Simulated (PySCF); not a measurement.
# Basis-set dependence of population analyses: `CN(C)/C=C/C=O`

Species: C₅H₉NO.
Structure used (PBE0-D3(BJ)/def2-SVP), in Å, numbered top down from 1:
```
atom  x, y, z in Å
C1    -1.0528    1.1680   -0.1082
N2    -0.4866   -0.1563   -0.1103
C3    -1.3883   -1.2803   -0.0822
C4     0.8372   -0.3221    0.0606
C5     1.7915    0.6414    0.2160
C6     3.1766    0.2260    0.3537
O7     3.5776   -0.9222    0.3381
H8    -1.0187    1.6302    0.8952
H9    -0.5015    1.8220   -0.8017
H10   -2.0997    1.1233   -0.4358
H11   -2.1002   -1.2343   -0.9225
H12   -0.8159   -2.2129   -0.1692
H13   -1.9694   -1.3214    0.8570
H14    1.1901   -1.3597    0.0667
H15    1.5594    1.7073    0.2520
H16    3.9019    1.0700    0.4875
```

PBE0 throughout (PySCF), one geometry, spherical d and f functions. One conformer (not necessarily the lowest) at the PBE0-D3(BJ)/def2-SVP geometry, without solvent, vibrations or thermal averaging. Atoms taken as equivalent share a column and are averaged. The first 7 of 10 kinds of atom are listed.

Mulliken charges (e):

```json
{"basis": "STO-3G", "functions": "44", "C1/C3": "-0.142", "N2": "-0.213", "C4": "+0.020", "C5": "-0.162", "C6": "+0.066", "O7": "-0.221", "H8 (×6)": "+0.097"}
{"basis": "pcSseg-0", "functions": "81", "C1/C3": "-0.375", "N2": "-0.827", "C4": "+0.189", "C5": "-0.437", "C6": "+0.223", "O7": "-0.523", "H8 (×6)": "+0.245"}
{"basis": "6-31G", "functions": "81", "C1/C3": "-0.314", "N2": "-0.575", "C4": "+0.145", "C5": "-0.269", "C6": "+0.158", "O7": "-0.451", "H8 (×6)": "+0.190"}
{"basis": "6-31G*", "functions": "116", "C1/C3": "-0.389", "N2": "-0.382", "C4": "+0.094", "C5": "-0.324", "C6": "+0.191", "O7": "-0.445", "H8 (×6)": "+0.196"}
{"basis": "cc-pVDZ", "functions": "143", "C1/C3": "+0.019", "N2": "-0.297", "C4": "+0.208", "C5": "-0.269", "C6": "+0.188", "O7": "-0.263", "H8 (×6)": "+0.060"}
{"basis": "def2-SVP", "functions": "143", "C1/C3": "+0.058", "N2": "-0.351", "C4": "+0.161", "C5": "-0.239", "C6": "+0.173", "O7": "-0.279", "H8 (×6)": "+0.060"}
{"basis": "pcSseg-1", "functions": "164", "C1/C3": "-0.071", "N2": "-0.652", "C4": "+0.270", "C5": "-0.410", "C6": "+0.284", "O7": "-0.413", "H8 (×6)": "+0.128"}
{"basis": "aug-cc-pVDZ", "functions": "242", "C1/C3": "+0.745", "N2": "-0.184", "C4": "+0.320", "C5": "+1.427", "C6": "+0.373", "O7": "-0.610", "H8 (×6)": "-0.164"}
{"basis": "6-311+G(2d,p)", "functions": "243", "C1/C3": "-0.419", "N2": "+0.174", "C4": "-0.160", "C5": "+0.128", "C6": "-0.106", "O7": "-0.458", "H8 (×6)": "+0.155"}
{"basis": "def2-TZVP", "functions": "271", "C1/C3": "-0.322", "N2": "+0.006", "C4": "-0.013", "C5": "-0.263", "C6": "+0.092", "O7": "-0.349", "H8 (×6)": "+0.143"}
```

IAO charges (e):

```tsv
basis	functions	C1/C3	N2	C4	C5	C6	O7	H8 (×6)
STO-3G	44	-0.311	-0.101	-0.044	-0.266	+0.052	-0.225	+0.143
pcSseg-0	81	-0.312	-0.118	+0.011	-0.332	+0.187	-0.424	+0.151
6-31G	81	-0.333	-0.107	+0.002	-0.326	+0.187	-0.439	+0.156
6-31G*	116	-0.306	-0.122	+0.021	-0.334	+0.233	-0.456	+0.148
cc-pVDZ	143	-0.305	-0.116	+0.016	-0.341	+0.230	-0.448	+0.148
def2-SVP	143	-0.295	-0.112	+0.019	-0.336	+0.230	-0.449	+0.144
pcSseg-1	164	-0.303	-0.119	+0.018	-0.344	+0.234	-0.465	+0.148
aug-cc-pVDZ	242	-0.314	-0.116	+0.017	-0.349	+0.236	-0.474	+0.152
6-311+G(2d,p)	243	-0.316	-0.118	+0.018	-0.349	+0.237	-0.476	+0.153
def2-TZVP	271	-0.314	-0.119	+0.019	-0.349	+0.239	-0.473	+0.152
```

Hirshfeld charges (e):

| basis | functions | C1/C3 | N2 | C4 | C5 | C6 | O7 | H8 (×6) |
| --- | --- | --- | --- | --- | --- | --- | --- | --- |
| STO-3G | 44 | +0.032 | -0.075 | +0.037 | -0.119 | +0.072 | -0.181 | +0.026 |
| pcSseg-0 | 81 | -0.045 | +0.004 | +0.029 | -0.138 | +0.085 | -0.264 | +0.046 |
| 6-31G | 81 | -0.039 | -0.025 | +0.029 | -0.135 | +0.088 | -0.282 | +0.048 |
| 6-31G* | 116 | -0.040 | -0.025 | +0.029 | -0.133 | +0.088 | -0.280 | +0.048 |
| cc-pVDZ | 143 | -0.050 | -0.007 | +0.028 | -0.137 | +0.081 | -0.260 | +0.048 |
| def2-SVP | 143 | -0.053 | -0.005 | +0.029 | -0.138 | +0.086 | -0.268 | +0.049 |
| pcSseg-1 | 164 | -0.052 | -0.022 | +0.031 | -0.137 | +0.084 | -0.276 | +0.052 |
| aug-cc-pVDZ | 242 | -0.058 | -0.035 | +0.030 | -0.135 | +0.079 | -0.280 | +0.055 |
| 6-311+G(2d,p) | 243 | -0.050 | -0.039 | +0.029 | -0.135 | +0.078 | -0.283 | +0.054 |
| def2-TZVP | 271 | -0.055 | -0.030 | +0.030 | -0.135 | +0.080 | -0.279 | +0.053 |

Some averages cover members that differ in this geometry, most widely: H8 (×6), Mulliken in aug-cc-pVDZ -0.348 to -0.062; C1/C3, Mulliken in aug-cc-pVDZ +0.650 to +0.840; C1/C3, Mulliken in 6-311+G(2d,p) -0.443 to -0.396; C1/C3, Mulliken in def2-TZVP -0.335 to -0.309 e.

Which scheme is steadiest as the basis changes?

Largest range over the bases for any column: Hirshfeld 0.10 e, IAO 0.25 e, Mulliken 1.86 e. Hirshfeld charges move least and Mulliken charges most, counted in e. Without the minimal STO-3G basis the ranges are Hirshfeld 0.04, IAO 0.05, Mulliken 1.86 e.

How much do the charges still move between the two largest bases, 6-311+G(2d,p) and def2-TZVP?

At most, over all atoms: Mulliken 0.391 e, IAO 0.003 e, Hirshfeld 0.010 e.

What do the same runs give for the total energy, the frontier levels and the dipole moment?

```json
{"basis": "STO-3G", "energy (Eh)": "-321.4025", "HOMO (eV)": "-3.27", "LUMO (eV)": "2.56", "μ (D)": "4.25"}
{"basis": "pcSseg-0", "energy (Eh)": "-324.7666", "HOMO (eV)": "-6.08", "LUMO (eV)": "-0.62", "μ (D)": "5.75"}
{"basis": "6-31G", "energy (Eh)": "-325.4157", "HOMO (eV)": "-5.84", "LUMO (eV)": "-0.47", "μ (D)": "5.81"}
{"basis": "6-31G*", "energy (Eh)": "-325.5078", "HOMO (eV)": "-5.83", "LUMO (eV)": "-0.39", "μ (D)": "5.53"}
{"basis": "cc-pVDZ", "energy (Eh)": "-325.5348", "HOMO (eV)": "-5.92", "LUMO (eV)": "-0.51", "μ (D)": "5.48"}
{"basis": "def2-SVP", "energy (Eh)": "-325.2807", "HOMO (eV)": "-6.01", "LUMO (eV)": "-0.60", "μ (D)": "5.56"}
{"basis": "pcSseg-1", "energy (Eh)": "-325.4802", "HOMO (eV)": "-6.10", "LUMO (eV)": "-0.74", "μ (D)": "5.75"}
{"basis": "aug-cc-pVDZ", "energy (Eh)": "-325.5559", "HOMO (eV)": "-6.13", "LUMO (eV)": "-0.93", "μ (D)": "5.80"}
{"basis": "6-311+G(2d,p)", "energy (Eh)": "-325.6091", "HOMO (eV)": "-6.15", "LUMO (eV)": "-0.93", "μ (D)": "5.84"}
{"basis": "def2-TZVP", "energy (Eh)": "-325.6363", "HOMO (eV)": "-6.13", "LUMO (eV)": "-0.83", "μ (D)": "5.73"}
```

The dipole is fixed by the density alone, so its range of 1.59 D shows that the density itself changes with the basis, not only its division among atoms.

Cost: 10 timed runs behind this (inputs of 16 atoms) needed 6.2 to 58 s of wall time each (median 19 s), on one thread (processor not recorded). Of these: PBE0/STO-3G NMR shielding, 6.2 s; PBE0/6-31G NMR shielding, 14 s; PBE0/6-31G* NMR shielding, 18 s; PBE0/cc-pVDZ NMR shielding, 19 s; PBE0/aug-cc-pVDZ NMR shielding, 49 s; PBE0/def2-TZVP NMR shielding, 58 s. This isn't a like-for-like benchmark.
